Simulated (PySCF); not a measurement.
A PySCF script (with the pyscf-properties extension) for the NMR shieldings of SMILES C(C=C)[C@@H](C)O[SiH3], C$_{5}$H$_{12}$OSi, on a GFN2-xTB geometry:

```python
import basis_set_exchange as bse
import numpy as np
from pyscf import gto, dft
from pyscf.prop import nmr

atoms = """
C     2.380104    1.773933   -0.338719
C     1.499324    1.092851    0.369181
C     1.215085   -0.363014    0.185455
C    -0.231528   -0.583763   -0.286918
C    -0.484373   -2.045776   -0.644820
O    -1.101903   -0.204471    0.744725
Si   -2.447129    0.687031    0.710106
H     2.547613    2.826243   -0.184981
H     2.981566    1.303111   -1.099738
H     0.901814    1.582722    1.126014
H     1.898885   -0.793146   -0.547563
H     1.337775   -0.885457    1.137352
H    -0.409370    0.040741   -1.174108
H    -1.513645   -2.169861   -0.973228
H     0.183046   -2.363660   -1.441223
H    -0.322592   -2.670947    0.230105
H    -2.180345    2.034152    0.193835
H    -3.484147    0.087476   -0.137468
H    -2.779983    0.661085    2.124530
"""
names = dict.fromkeys(["C", "O", "Si", "H"], "pcSseg-1")
basis = {el: gto.basis.parse(bse.get_basis(n, elements=[el], fmt="nwchem")) for el, n in names.items()}
mol = gto.M(atom=atoms, basis=basis, charge=0, verbose=0)
mf = dft.RKS(mol, xc="PBE0")
mf.grids.level = 2
mf.grids.alignment = dft.numint.BLKSIZE   # the property module wants whole blocks of grid points
mf.conv_tol = 1e-9
mf.kernel()

calc = nmr.RKS(mf)   # GIAO
C = mf.mo_coeff
Co = C[:, mf.mo_occ > 0]
resp = mf.gen_response(singlet=True, hermi=2)
def vind(x):   # induced exchange potential for any number of trial vectors
    d = np.einsum("pi,xij,qj->xpq", C, 2 * x.reshape(-1, C.shape[1], Co.shape[1]), Co, optimize=True)
    return np.einsum("xpq,pi,qj->xij", resp(d - d.transpose(0, 2, 1)), C, Co, optimize=True).ravel()
mo1, _ = nmr.rhf.solve_mo1(calc, with_cphf=vind)
sigma = calc.kernel(mo1)
for i, s in enumerate(sigma):   # ppm
    print("%2d %-2s %9.2f" % (i, mol.atom_pure_symbol(i), np.trace(s) / 3))
```

**Question.** What does it print?

**Answer.** 
```
 0 C      65.48
 1 C      39.77
 2 C     136.92
 3 C     110.12
 4 C     161.15
 5 O     302.52
 6 Si    390.02
 7 H      26.37
 8 H      26.35
 9 H      25.18
10 H      29.88
11 H      29.36
12 H      28.28
13 H      30.19
14 H      30.75
15 H      30.44
16 H      26.82
17 H      26.77
18 H      26.86
```

These numbers come from an equivalent density-fitted implementation of the same equations, which agrees with the script to about 0.01 ppm for H and up to a few tenths of a ppm for heavy atoms, so last digits may differ.

**Question.** Turn these shieldings into chemical shifts. Shifts are taken against calculated references (same method and geometry level): TMS for ¹³C (σref 186.93), ²⁹Si (σref 349.16), ¹H (σref 31.72); H2O for ¹⁷O (σref 336.08).

**Answer.** Averaging equivalent atoms: C 1: 147.2; C 0: 121.4; C 3: 76.8; C 2: 50.0; C 4: 25.8; O 5: 33.6; Si 6: -40.9; H 9: 6.54; H 8: 5.36; H 7: 5.34; H 16/17/18: 4.90; H 12: 3.43; H 11: 2.35; H 10: 1.84; H 13/14/15: 1.26 ppm. Experimental scales use liquid or dissolved standards, which lie at an offset from isolated H2O (liquid H2O: subtract about 36 ppm).

Size and cost of the density-fitted run: 186 basis functions, 29 s wall time on 1 thread of an Arm Neoverse V2, shared host; peak memory 0.84 GiB.
